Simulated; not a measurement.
Program: an electronic-structure code. Geometries: PBE0-D4/def2-TZVP. ΔE: electronic, gas phase. CCSD(T)/CBS is the MP2 limit (def2-TZVPP, def2-QZVPP) plus CCSD(T) − MP2 in def2-TZVPP, frozen cores. This one scheme is used for every species. Each species was taken in one conformer, which may not be the lowest.

Consider the ligand exchange at the Al–C bond: `C=[CH][Al]([F])[F]` + `CCO` → `CC[O][Al]([F])[F]` + `C=C`.

```tsv
species	CCSD(T)/CBS(def2) energy (Eh)
`C=[CH][Al]([F])[F]`	-519.65388
`CCO`	-154.88256
`CC[O][Al]([F])[F]`	-596.09937
`C=C`	-78.48111
```

Question: Work out ΔE.

Answer: ΔE = (-596.09937) + (-78.48111) − (-519.65388) − (-154.88256) = -0.04404 Eh = -27.6 kcal/mol.

Question: What do rigid-rotor, harmonic-oscillator terms from PBE0-D4/def2-TZVP frequencies (298.15 K, 1 bar) make of the CCSD(T)/CBS value? (An estimate is asked.)

Answer: the program gave: ΔZPE = -0.2 kcal/mol, ΔH = -27.7 kcal/mol, ΔS = -6 J/(mol·K), ΔG = -27.3 kcal/mol. Modes under 50 cm⁻¹ make the entropy rough.

Largest T1 diagnostic among the species: 0.013.

From BLYP to BHLYP (50 % exact exchange), in def2-TZVPP and without D4, ΔE moves by −2.0 kcal/mol. At CCSD(T), def2-SVP lies −1.0 kcal/mol from the extrapolated value and def2-TZVPP +0.0 kcal/mol. Leaving LDA and LC-ωPBE aside and taking each functional with its dispersion term where it has one, the values, not all of them listed here, spread over 4.3 kcal/mol, from BHLYP-D4 to PBE-D4. LDA lies −1.0 kcal/mol from PBE without D4.

Wall times of runs on species here (6 to 11 atoms): LC-wPBE/def2-TZVPP single point (2 runs), 0.65 to 2.3 s each; BHLYP-D4/def2-TZVPP single point (4 runs), 0.7 to 3.7 s each; PBE0-D4/def2-TZVP relaxation (4 runs), 2.9 to 42 s each; PBE0-D4/def2-TZVP vibrational analysis (4 runs), 12 s to 2.4 min each. They ran on 2 to 4 threads of AMD EPYC 7R13 or Arm Neoverse V2 (where recorded). Some hosts were shared with other jobs. The program was a development build.
